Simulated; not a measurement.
All-electron atom: U in [Rn] 5f4 6d1 7p1 (not the ground configuration). Calculated with a radial shooting solver on a logarithmic mesh with Libxc functionals: scalar-relativistic Kohn-Sham, PBE, spin-polarised, spherical densities, point nucleus; open shells are filled with parallel spins first (spin-orbit coupling, left out, can overturn this in heavy ions).

Normalised radial functions P(r) = r R(r), r in bohr:

r           6p up
0.001485   0.0039
0.002078   0.0066
0.002908   0.0113
0.004037   0.0187
0.005649   0.0309
0.007905   0.0496
0.01097    0.0759
0.01536    0.1100
0.02149    0.1438
0.03007    0.1576
0.04174    0.1211
0.05841    0.0082
0.08174   -0.1483
0.1135    -0.2158
0.1588    -0.0548
0.2222     0.2377
0.3109     0.2546
0.4316    -0.1488
0.604     -0.4579
0.8452    -0.1015
1.173      0.5719
1.642      0.8698
2.297      0.6327
3.215      0.2649
4.463      0.0653
6.245      0.0078
8.739      0.0004
12.13      0.0000
16.98      0.0000

6p up: eigenvalue -22.553 eV, 4 radial nodes at r = 0.0595, 0.169, 0.390, 0.889 bohr, <r> = 1.85 bohr, 90 % of the charge inside 2.68 bohr.

The calculation behind this needed 0.31 s (wall time) on one thread (processor not recorded).
